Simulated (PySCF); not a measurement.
The complex [V(CN)6]2- (charge -2) contains V(IV), shell d1. The structure is a model geometry with rigid ligands and bond lengths from ionic radii and axial bond length changed to 0.95 of its base value, not a minimum; coordination octahedral, point group D4h, metal–donor distances 1.88–1.98 Å.

The d shell alone is too small an active space for [V(CN)6]2- (an active orbital has only 0.58 squared overlap with the free ion's shell): its levels, fitted parameters, g values and moments show what this model gives and aren't sound predictions.

```
13

V     0.000    0.000    0.000
C     0.000    0.000    1.881
N     0.000    0.000    3.046
C     0.000    0.000   -1.881
N     0.000    0.000   -3.046
C     1.980    0.000    0.000
N     3.145    0.000    0.000
C    -1.980    0.000    0.000
N    -3.145    0.000    0.000
C     0.000    1.980    0.000
N     0.000    3.145    0.000
C     0.000   -1.980    0.000
N     0.000   -3.145    0.000
```

Method (PySCF 2.14, density fitting): CASSCF(1,5) with orbitals averaged over all microstates of the shell, strongly contracted NEVPT2 on the averaged canonical orbitals; basis x2c-TZVPall on the metal, x2c-SVPall elsewhere; spin-free X2C; IEF-PCM water; spin-orbit coupling by state interaction with the mean-field operator over all roots.

**Question.** Which term lies lowest, and with what spin?

**Answer.** 2Eg (from 2T2g) (S = 1/2, orbital degeneracy 2), with 1.0 electrons in the lower (t2g-type) set and 0.0 in the upper (eg-type) set, by NEVPT2; the next part of the same split term lies only 196 cm⁻¹ higher, which doesn't decide their order.

**Question.** List the excited states of the same spin.

**Answer.** By NEVPT2: 2B2g (from 2T2g) at 196 cm⁻¹; 2B1g (from 2Eg) at 41624 cm⁻¹ (240 nm); 2A1g (from 2Eg) at 47516 cm⁻¹ (210 nm). All are electric-dipole forbidden at this geometry.

**Question.** What ligand-field parameters describe the result?

**Answer.** At NEVPT2 level: orbital energies 0, 0, 196, 41624, 47516 cm⁻¹; 10Dq = 44505 cm⁻¹ (difference of the means of the two sets); ζ = 184 cm⁻¹ (free ion 245).

**Question.** What magnetic behaviour follows?

**Answer.** Degenerate or low-lying orbital states mix with the ground state, so no spin-only Hamiltonian applies. The lowest spin-orbit level is 2-fold, effective g = 0.01, 0.01, 0.06; the next lies at 94.0 cm⁻¹. μeff is 1.80 μB at 300 K and 0.40 μB at 10 K; the spin-only value is 1.73 μB.

Charge-transfer states lie outside this active space and may come lower than some of these levels. The ground state is orbitally degenerate in this regular structure, which would distort (Jahn–Teller), so its moment is that of the undistorted model. 2B2g (from 2T2g) (196 cm⁻¹) lies within 300 cm⁻¹ of 2Eg (from 2T2g) at NEVPT2 level, inside the method's error: they are parts of one split term, whose order is undecided, and g values and low-temperature moments can hang on it. NEVPT2 lifts 2B1g (from 2Eg) from 35833 to 41624 cm⁻¹; on the d shell alone it tends to overshoot states that fill the eg-type orbitals. NEVPT2 on the d shell alone tends to put d–d bands too high for such charged or covalently bound ions.

The job took 47 s on one thread of Arm Neoverse N1 (shared host), with 216 basis functions and a peak of 0.61 GiB, launched as `OMP_NUM_THREADS=1 python lf_run.py task.json out`.
